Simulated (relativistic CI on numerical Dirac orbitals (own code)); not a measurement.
**One change at a time: Ts62+**

Base calculation: Dirac-Coulomb-Breit CI, separate exchange-only KLI orbitals for each configuration, model QED (radiative potential, 1s self-energy scaled to tabulated hydrogen-like ionisation energies up to Z = 110 and extrapolated), unscaled Slater integrals.

Configurations in the expansion (outside the closed core [Ar] 3d10): 4s²4p⁶4d¹⁰4f⁹, 4s²4p⁶4d⁹4f¹⁰, 4s²4p⁶4d⁸4f¹¹, 4s²4p⁶4d¹⁰4f⁸5s, 4s²4p⁵4d¹⁰4f¹⁰, 4s²4p⁶4d¹⁰4f⁷5s², 4s²4p⁶4d¹⁰4f⁸5p, 4s²4p⁶4d⁹4f⁸5s², 4s4p⁶4d¹⁰4f¹⁰, 4p⁶4d¹⁰4f¹¹, 4s4p⁵4d¹⁰4f¹¹, 4p⁶4d¹⁰4f⁹5s². Levels of other configurations are missing.

Variants: (1) configuration mixing switched off. Shifts of the energy above 4s²4p⁶4d¹⁰4f⁹ ⁴I°15/2, in cm⁻¹, for the lowest level and the first level of each name with at least 55 % of one term (blank where a level changes its place among those of its configuration and J or its character, or is not in the variant):

```csv
Level,Base,Δ(1)
4s²4p⁶4d¹⁰4f⁹ ⁴I°15/2,0,0
4s²4p⁶4d¹⁰4f⁹ ²P°1/2,704731,+10881
4s²4p⁶4d¹⁰4f⁹ ⁴M°19/2,843195,-4951
4s²4p⁶4d¹⁰4f⁹ ⁴P°1/2,865949,+3277
```

At this charge energies of transitions that change n are usually good to better than 1 %, and those within a shell (Δn = 0) to a few per cent.

Ionisation energy from the two ground configurations alone: base 4086.25 eV.

LS names give the leading component of a level, which can be under half, so a name can repeat, a term be missing and a line seem to break the LS rules.

Time and hardware: of two timed runs behind this, the shorter took 13 s of wall time and the longer 15 s, on one thread (processor not recorded).
